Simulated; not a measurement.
Sr III, 36 electrons, occupied as [Ar] 3d9 4s2 4p6 5s1 (not the ground configuration). Calculated with a radial shooting solver on a logarithmic mesh with Libxc functionals: scalar-relativistic Kohn-Sham, r2SCAN, spin-polarised, spherical densities, finite nucleus; open shells are filled with parallel spins first (spin-orbit coupling, left out, can overturn this in heavy ions); meta-GGA in the generalised Kohn-Sham scheme; Fermi nuclear charge, rms radius 4.224 fm.

X-ray form factor f0, the Fourier transform of the density (f0(0) = 36):

sin(theta)/lambda (1/angstrom)  f0 (electrons)
0.05                                    35.371
0.1                                     33.758
0.15                                    31.688
0.2                                     29.528
0.25                                    27.431
0.3                                     25.468
0.4                                     22.102
0.5                                     19.482
0.6                                     17.352
0.8                                     13.758
1                                       10.820
1.25                                     8.266
1.5                                      6.780
2                                        5.324

The calculation behind this took 0.16 s on one thread (processor not recorded).
